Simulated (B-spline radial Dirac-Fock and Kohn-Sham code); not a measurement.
## Scattering functions of Mt⁹²⁺

System: Mt⁹²⁺, configuration [Ne] 3s2 3p5 (predicted ground configuration).

Method: Dirac-Fock densities. Computed with a radial B-spline solver. f₀ is the Fourier transform of the spherical electron density, S the Waller-Hartree incoherent function, and s = sin θ/λ.

| s (Å⁻¹) | f₀ | S |
| --- | --- | --- |
| 0 | 17.000 | 0.000 |
| 0.04 | 16.999 | 0.002 |
| 0.05 | 16.998 | 0.003 |
| 0.06 | 16.997 | 0.004 |
| 0.08 | 16.995 | 0.007 |
| 0.09 | 16.993 | 0.008 |
| 0.12 | 16.988 | 0.015 |
| 0.14 | 16.983 | 0.020 |
| 0.17 | 16.975 | 0.030 |
| 0.21 | 16.962 | 0.045 |
| 0.26 | 16.942 | 0.069 |
| 0.31 | 16.918 | 0.098 |
| 0.38 | 16.877 | 0.146 |
| 0.47 | 16.812 | 0.222 |
| 0.57 | 16.725 | 0.325 |
| 0.7 | 16.588 | 0.484 |
| 0.86 | 16.384 | 0.717 |
| 1.05 | 16.096 | 1.042 |
| 1.28 | 15.687 | 1.492 |
| 1.57 | 15.091 | 2.125 |
| 1.92 | 14.282 | 2.944 |
| 2.35 | 13.210 | 3.968 |
| 2.87 | 11.893 | 5.151 |

f₀ starts at the number of electrons, 17. The sum of ⟨r²⟩ over the electrons is 0.1165 bohr².
